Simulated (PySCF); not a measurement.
Level of theory: PySCF with PBE0-D4/def2-TZVP. Gas-phase values, no solvent. One relaxed conformer stands for a flexible species; it need not be the lowest. Excitations are Tamm–Dancoff values on a coarser integration grid. The basis has no diffuse functions, so Rydberg states are missing or too high.

Reference species (SMILES): `BC(=C)C(=C)N` (neutral, multiplicity 1).

| Quantity | Value |
|---|---|
| T1 excitation (TDA) | 2.47 eV |
| LUMO | -1.99 eV |
| S1 oscillator strength | 0.050 |
| S1–T1 gap (TDA) | 0.92 eV |

After one change: the T1 excitation (TDA) drops by 0.29 eV; the LUMO increases by 0.21 eV; the S1 oscillator strength rises by 0.591; the S1–T1 gap (TDA) increases by 0.97 eV.

Q: Which change was made? The new species is one of these.
A) `B/C=C\C=C/N`
B) `B/C(C=C)=C/N`
C) `B/C(C=C)=C\N`
D) `B/C=C/C=C\N`

A: A, `B/C=C\C=C/N`
